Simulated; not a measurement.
Nudged elastic band run: BrGaH₄O₂

Input file:

```yaml
crystal:
  periodic: [false, false, false]
  atoms:
    - { symbol: Ga, position_ang: [-0.032065, -0.474762, -0.068076] }
    - { symbol: H, position_ang: [0.02979, -0.988029, 1.402012] }
    - { symbol: O, position_ang: [1.37816, -0.314783, -1.148122] }
    - { symbol: H, position_ang: [2.221324, -0.4664, -0.7047] }
    - { symbol: O, position_ang: [-1.534145, -0.249693, -1.002923] }
    - { symbol: H, position_ang: [-2.334971, -0.364361, -0.477503] }
    - { symbol: Br, position_ang: [0.083288, 2.459701, 0.935288] }
    - { symbol: H, position_ang: [0.146318, 2.142929, 2.323624] }
basis:
  gaussian: { orbitals: def2-SVP }
hamiltonian:
  xc: r2scan
neb:
  order_check: false
  images: 5
  f_tol: 0.05
  max_iterations: 60
  final_atoms:
    - { symbol: Ga, position_ang: [0.00990068, 0.75103572, -0.36048966] }
    - { symbol: H, position_ang: [-0.40683457, -0.09251631, 2.06061897] }
    - { symbol: O, position_ang: [1.58584663, 0.00990195, -0.71711756] }
    - { symbol: H, position_ang: [1.54242782, -0.92446391, -0.95845671] }
    - { symbol: O, position_ang: [-1.55904268, -0.08719111, -0.42448616] }
    - { symbol: H, position_ang: [-1.50004812, -1.0229633, -0.65718377] }
    - { symbol: Br, position_ang: [-0.00832971, 2.97026858, 0.06888205] }
    - { symbol: H, position_ang: [0.29377894, 0.14053038, 2.24783286] }
  initial_path:
    images:
      - { positions_ang: [[-0.032065, -0.474762, -0.068076], [0.02979, -0.988029, 1.402012], [1.37816, -0.314783, -1.148122], [2.221324, -0.4664, -0.7047], [-1.534145, -0.249693, -1.002923], [-2.334971, -0.364361, -0.477503], [0.083288, 2.459701, 0.935288], [0.146318, 2.142929, 2.323624]] }
      - { positions_ang: [[-0.02171098, -0.31659146, -0.04527828], [0.02367429, -0.65774803, 1.57476613], [1.43319432, -0.2103778, -1.06698503], [2.0949596, -0.62883062, -0.82314432], [-1.54172064, -0.16705873, -0.96348689], [-2.24502735, -0.52563832, -0.54215679], [0.09760611, 2.49964199, 0.90789002], [0.11672365, 1.75120496, 2.21799517]] }
      - { positions_ang: [[-0.01135695, -0.15842092, -0.02248055], [0.01755857, -0.32746705, 1.74752026], [1.48822863, -0.1059726, -0.98584807], [1.9685952, -0.79126124, -0.94158863], [-1.54929627, -0.08442445, -0.92405078], [-2.15508371, -0.68691564, -0.60681059], [0.11192422, 2.53958298, 0.88049203], [0.08712931, 1.35948093, 2.11236633]] }
      - { positions_ang: [[-0.00100293, -0.00025038, 0.00031717], [0.01144286, 0.00281392, 1.92027439], [1.54326295, -0.0015674, -0.9047111], [1.84223081, -0.95369186, -1.06003295], [-1.55687191, -0.00179018, -0.88461467], [-2.06514006, -0.84819296, -0.67146438], [0.12624232, 2.57952397, 0.85309405], [0.05753496, 0.96775689, 2.0067375]] }
      - { positions_ang: [[0.00263161, 0.25017832, -0.11995177], [-0.12798295, -0.02896282, 1.96705591], [1.55745751, 0.00225571, -0.84217992], [1.74229648, -0.94394921, -1.0261742], [-1.5575955, -0.03025716, -0.7312385], [-1.87677608, -0.90644974, -0.66670418], [0.08138498, 2.70977217, 0.59169005], [0.13628296, 0.69201472, 2.08710262]] }
      - { positions_ang: [[0.00626615, 0.50060702, -0.24022072], [-0.26740876, -0.06073957, 2.01383744], [1.57165207, 0.00607883, -0.77964874], [1.64236215, -0.93420656, -0.99231546], [-1.55831909, -0.05872413, -0.57786233], [-1.6884121, -0.96470652, -0.66194398], [0.03652763, 2.84002038, 0.33028605], [0.21503095, 0.41627255, 2.16746774]] }
      - { positions_ang: [[0.00990068, 0.75103572, -0.36048966], [-0.40683457, -0.09251631, 2.06061897], [1.58584663, 0.00990195, -0.71711756], [1.54242782, -0.92446391, -0.95845671], [-1.55904268, -0.08719111, -0.42448616], [-1.50004812, -1.0229633, -0.65718377], [-0.00832971, 2.97026858, 0.06888205], [0.29377894, 0.14053038, 2.24783286]] }
```

Launched with:

```bash
$ dft run input.yaml --threads 4 --pin off --max-ram 5120MiB --backend cpu --events-out ev --progress --plain --runs-dir out
```

Output, in part (warnings, iteration lines):

```
NEB end point (image 0): max|allowed force component| = 1.541e-2 eV/Å (the criterion of neb.relax_end_points is 1.000e-2)
NEB end point (image 6): max|allowed force component| = 2.403e-2 eV/Å (the criterion of neb.relax_end_points is 1.000e-2)
NEB iter   1: max|band force component| = 1.031e1 eV/Å  barrier→ = 1.6921 eV  barrier← = 2.5894 eV  Δτ_max = 0.2000 Å  (196 SCF iters)
NEB iter   2: max|band force component| = 1.317e0 eV/Å  barrier→ = 0.5627 eV  barrier← = 1.4600 eV  Δτ_max = 0.2000 Å  (171 SCF iters)
NEB iter   3: max|band force component| = 7.701e-1 eV/Å  barrier→ = 0.4016 eV  barrier← = 1.2989 eV  Δτ_max = 0.1608 Å  (160 SCF iters)
NEB iter   4: max|band force component| = 8.559e-1 eV/Å  barrier→ = 0.3063 eV  barrier← = 1.2037 eV  Δτ_max = 0.0823 Å  (158 SCF iters)
NEB iter   5: max|band force component| = 4.010e-1 eV/Å  barrier→ = 0.3045 eV  barrier← = 1.2018 eV  CI = image 2  Δτ_max = 0.1654 Å  (146 SCF iters)
NEB iter   6: max|band force component| = 2.500e0 eV/Å  barrier→ = 0.3950 eV  barrier← = 1.2923 eV  CI = image 2  Δτ_max = 0.0826 Å  (163 SCF iters)
NEB iter   7: max|band force component| = 6.298e-1 eV/Å  barrier→ = 0.4038 eV  barrier← = 1.3011 eV  CI = image 2  Δτ_max = 0.1644 Å  (144 SCF iters)
NEB iter   8: max|band force component| = 4.566e-1 eV/Å  barrier→ = 0.3703 eV  barrier← = 1.2676 eV  CI = image 2  Δτ_max = 0.1664 Å  (159 SCF iters)
NEB iter   9: max|band force component| = 4.659e-1 eV/Å  barrier→ = 0.2985 eV  barrier← = 1.1958 eV  CI = image 2  Δτ_max = 0.1646 Å  (152 SCF iters)
NEB iter  10: max|band force component| = 9.871e-1 eV/Å  barrier→ = 0.2077 eV  barrier← = 1.1050 eV  CI = image 2  Δτ_max = 0.0829 Å  (165 SCF iters)
NEB iter  11: max|band force component| = 5.594e-1 eV/Å  barrier→ = 0.1642 eV  barrier← = 1.0615 eV  CI = image 1  Δτ_max = 0.1631 Å  (147 SCF iters)
NEB iter  12: max|band force component| = 4.416e-1 eV/Å  barrier→ = 0.1300 eV  barrier← = 1.0274 eV  CI = image 1  Δτ_max = 0.1649 Å  (149 SCF iters)
NEB iter  13: max|band force component| = 5.509e-1 eV/Å  barrier→ = 0.1044 eV  barrier← = 1.0017 eV  CI = image 1  Δτ_max = 0.0846 Å  (154 SCF iters)
NEB iter  14: max|band force component| = 1.830e-1 eV/Å  barrier→ = 0.1004 eV  barrier← = 0.9977 eV  CI = image 1  Δτ_max = 0.1700 Å  (145 SCF iters)
NEB iter  15: max|band force component| = 2.185e-1 eV/Å  barrier→ = 0.0978 eV  barrier← = 0.9951 eV  CI = image 1  Δτ_max = 0.0834 Å  (148 SCF iters)
NEB iter  16: max|band force component| = 2.225e-1 eV/Å  barrier→ = 0.0970 eV  barrier← = 0.9943 eV  CI = image 1  Δτ_max = 0.0828 Å  (144 SCF iters)
NEB iter  17: max|band force component| = 1.858e-1 eV/Å  barrier→ = 0.0963 eV  barrier← = 0.9936 eV  CI = image 1  Δτ_max = 0.0820 Å  (141 SCF iters)
NEB iter  18: max|band force component| = 1.438e-1 eV/Å  barrier→ = 0.0962 eV  barrier← = 0.9935 eV  CI = image 1  Δτ_max = 0.0813 Å  (146 SCF iters)
NEB iter  19: max|band force component| = 1.401e-1 eV/Å  barrier→ = 0.0960 eV  barrier← = 0.9934 eV  CI = image 1  Δτ_max = 0.0821 Å  (144 SCF iters)
NEB iter  20: max|band force component| = 1.225e-1 eV/Å  barrier→ = 0.0957 eV  barrier← = 0.9931 eV  CI = image 1  Δτ_max = 0.0814 Å  (143 SCF iters)
NEB iter  21: max|band force component| = 1.341e-1 eV/Å  barrier→ = 0.0952 eV  barrier← = 0.9925 eV  CI = image 1  Δτ_max = 0.0814 Å  (144 SCF iters)
NEB iter  22: max|band force component| = 1.528e-1 eV/Å  barrier→ = 0.0942 eV  barrier← = 0.9916 eV  CI = image 1  Δτ_max = 0.0813 Å  (139 SCF iters)
NEB iter  23: max|band force component| = 1.595e-1 eV/Å  barrier→ = 0.0929 eV  barrier← = 0.9902 eV  CI = image 1  Δτ_max = 0.0820 Å  (141 SCF iters)
NEB iter  24: max|band force component| = 1.802e-1 eV/Å  barrier→ = 0.0911 eV  barrier← = 0.9884 eV  CI = image 1  Δτ_max = 0.0820 Å  (140 SCF iters)
NEB iter  25: max|band force component| = 1.732e-1 eV/Å  barrier→ = 0.0891 eV  barrier← = 0.9864 eV  CI = image 1  Δτ_max = 0.1629 Å  (134 SCF iters)
NEB iter  26: max|band force component| = 2.367e-1 eV/Å  barrier→ = 0.0870 eV  barrier← = 0.9843 eV  CI = image 1  Δτ_max = 0.1629 Å  (145 SCF iters)
NEB iter  27: max|band force component| = 2.898e-1 eV/Å  barrier→ = 0.0856 eV  barrier← = 0.9829 eV  CI = image 1  Δτ_max = 0.1986 Å  (137 SCF iters)
NEB iter  28: max|band force component| = 3.579e-1 eV/Å  barrier→ = 0.0832 eV  barrier← = 0.9805 eV  CI = image 1  Δτ_max = 0.2000 Å  (143 SCF iters)
NEB iter  29: max|band force component| = 3.867e-1 eV/Å  barrier→ = 0.0806 eV  barrier← = 0.9779 eV  CI = image 1  Δτ_max = 0.1004 Å  (143 SCF iters)
NEB iter  30: max|band force component| = 4.319e-1 eV/Å  barrier→ = 0.0791 eV  barrier← = 0.9764 eV  CI = image 1  Δτ_max = 0.0502 Å  (141 SCF iters)
NEB iter  31: max|band force component| = 5.179e-1 eV/Å  barrier→ = 0.0769 eV  barrier← = 0.9742 eV  CI = image 1  Δτ_max = 0.0502 Å  (143 SCF iters)
NEB iter  32: max|band force component| = 6.252e-1 eV/Å  barrier→ = 0.0746 eV  barrier← = 0.9719 eV  CI = image 1  Δτ_max = 0.1012 Å  (134 SCF iters)
NEB iter  33: max|band force component| = 8.221e-1 eV/Å  barrier→ = 0.0691 eV  barrier← = 0.9664 eV  CI = image 1  Δτ_max = 0.2000 Å  (147 SCF iters)
NEB iter  34: max|band force component| = 1.315e0 eV/Å  barrier→ = 0.0614 eV  barrier← = 0.9587 eV  CI = image 1  Δτ_max = 0.1016 Å  (156 SCF iters)
NEB iter  35: max|band force component| = 1.724e0 eV/Å  barrier→ = 0.0591 eV  barrier← = 0.9564 eV  CI = image 1  Δτ_max = 0.0500 Å  (148 SCF iters)
NEB iter  36: max|band force component| = 1.616e0 eV/Å  barrier→ = 0.0541 eV  barrier← = 0.9514 eV  CI = image 1  Δτ_max = 0.0499 Å  (141 SCF iters)
NEB iter  37: max|band force component| = 1.384e0 eV/Å  barrier→ = 0.0490 eV  barrier← = 0.9463 eV  CI = image 1  Δτ_max = 0.0998 Å  (140 SCF iters)
NEB iter  38: max|band force component| = 1.219e0 eV/Å  barrier→ = 0.0371 eV  barrier← = 0.9344 eV  CI = image 1  Δτ_max = 0.2000 Å  (143 SCF iters)
NEB iter  39: max|band force component| = 8.077e-1 eV/Å  barrier→ = 0.0071 eV  barrier← = 0.9044 eV  CI = image 1  Δτ_max = 0.2000 Å  (167 SCF iters)
NEB iter  40: max|band force component| = 6.837e-1 eV/Å  barrier→ = -0.0022 eV  barrier← = 0.8951 eV  CI = image 1  Δτ_max = 0.2000 Å  (151 SCF iters)
NEB iter  41: max|band force component| = 8.415e-1 eV/Å  barrier→ = 0.0357 eV  barrier← = 0.9330 eV  CI = image 1  Δτ_max = 0.1001 Å  (147 SCF iters)
NEB iter  42: max|band force component| = 9.891e-1 eV/Å  barrier→ = 0.0449 eV  barrier← = 0.9422 eV  CI = image 1  Δτ_max = 0.1004 Å  (143 SCF iters)
NEB iter  43: max|band force component| = 9.422e-1 eV/Å  barrier→ = 0.0446 eV  barrier← = 0.9419 eV  CI = image 1  Δτ_max = 0.2000 Å  (145 SCF iters)
NEB iter  44: max|band force component| = 4.656e-1 eV/Å  barrier→ = 0.0164 eV  barrier← = 0.9137 eV  CI = image 1  Δτ_max = 0.2000 Å  (145 SCF iters)
NEB iter  45: max|band force component| = 4.576e-1 eV/Å  barrier→ = 0.0078 eV  barrier← = 0.9051 eV  CI = image 1  Δτ_max = 0.2000 Å  (155 SCF iters)
NEB iter  46: max|band force component| = 5.860e-1 eV/Å  barrier→ = 0.0095 eV  barrier← = 0.9068 eV  CI = image 1  Δτ_max = 0.2000 Å  (147 SCF iters)
NEB iter  47: max|band force component| = 6.497e-1 eV/Å  barrier→ = 0.0083 eV  barrier← = 0.9056 eV  CI = image 1  Δτ_max = 0.1993 Å  (151 SCF iters)
NEB iter  48: max|band force component| = 7.031e-1 eV/Å  barrier→ = 0.0087 eV  barrier← = 0.9060 eV  CI = image 1  Δτ_max = 0.2000 Å  (145 SCF iters)
NEB iter  49: max|band force component| = 9.796e-1 eV/Å  barrier→ = 0.0042 eV  barrier← = 0.9015 eV  CI = image 1  Δτ_max = 0.2000 Å  (150 SCF iters)
NEB iter  50: max|band force component| = 1.313e0 eV/Å  barrier→ = 0.0043 eV  barrier← = 0.9016 eV  CI = image 1  Δτ_max = 0.2000 Å  (142 SCF iters)
NEB iter  51: max|band force component| = 6.679e0 eV/Å  barrier→ = 0.5557 eV  barrier← = 1.4530 eV  CI = image 3  Δτ_max = 0.2000 Å  (146 SCF iters)
NEB iter  52: max|band force component| = 5.899e0 eV/Å  barrier→ = 0.4200 eV  barrier← = 1.3173 eV  CI = image 3  Δτ_max = 0.2000 Å  (147 SCF iters)
NEB iter  53: max|band force component| = 3.266e0 eV/Å  barrier→ = 0.4766 eV  barrier← = 1.3739 eV  CI = image 1  Δτ_max = 0.1998 Å  (153 SCF iters)
NEB iter  54: max|band force component| = 2.255e0 eV/Å  barrier→ = 0.2449 eV  barrier← = 1.1422 eV  CI = image 1  Δτ_max = 0.2000 Å  (151 SCF iters)
NEB iter  55: max|band force component| = 1.503e0 eV/Å  barrier→ = 0.1101 eV  barrier← = 1.0074 eV  CI = image 1  Δτ_max = 0.1999 Å  (151 SCF iters)
NEB iter  56: max|band force component| = 1.055e0 eV/Å  barrier→ = 0.0445 eV  barrier← = 0.9418 eV  CI = image 1  Δτ_max = 0.1996 Å  (151 SCF iters)
NEB iter  57: max|band force component| = 9.205e-1 eV/Å  barrier→ = -0.0315 eV  barrier← = 0.8658 eV  CI = image 1  Δτ_max = 0.2000 Å  (151 SCF iters)
NEB iter  58: max|band force component| = 4.331e0 eV/Å  barrier→ = 0.0200 eV  barrier← = 0.9173 eV  CI = image 3  Δτ_max = 0.2000 Å  (146 SCF iters)
NEB iter  59: max|band force component| = 1.719e0 eV/Å  barrier→ = 0.1965 eV  barrier← = 1.0938 eV  CI = image 1  Δτ_max = 0.2000 Å  (146 SCF iters)
NEB iter  60: max|band force component| = 1.230e0 eV/Å  barrier→ = 0.0603 eV  barrier← = 0.9576 eV  CI = image 1  Δτ_max = 0.2000 Å  (147 SCF iters)
Error: NEB band did not converge after 60 iterations: max|band force component| = 1.23e0 eV/Å (threshold 5.0e-2); raise `neb.max_iterations` in a new run, which can start from the last band evaluated (`neb.initial_path`, with `crystal.atoms` and `neb.final_atoms` set to its first and last images), …
```

It did not converge within its limit. The band didn't meet its force threshold, so its energies are provisional: the largest band force was still 1.23 eV/Å, and over the last iterations the top moved between 0.02 and 0.20 eV. Neighbouring images lie up to 3.4 Å apart, so the band is torn or far too coarse. Inner images lie below an end point, which means an intermediate or an end that isn't the lowest structure nearby. The orbitals stay closed-shell, which can raise the energy where a bond breaks towards radicals; this wasn't checked here.

Final band (atoms are numbered from 1 in the order of the input):

```
image  path coordinate (Å)  energy (kJ/mol)  Ga1–H2 (Å)  Br7–H8 (Å)  Ga1–Br7 (Å)
    0                 0.00              0.0        1.56        1.43         3.10
    1                 2.29              5.8        1.58        1.53         2.73
    2                 5.73           -112.9        1.53        4.82         2.33
    3                 9.17             -4.0        1.92        3.60         2.27
    4                12.53            -91.0        3.92        3.66         2.27
    5                15.89            -84.3        3.86        5.68         2.26
    6                19.25            -86.6        2.60        3.58         2.26
```

The run took 11 min on 4 threads of Arm Neoverse V1, with other jobs on the host, peak memory 0.24 GiB.
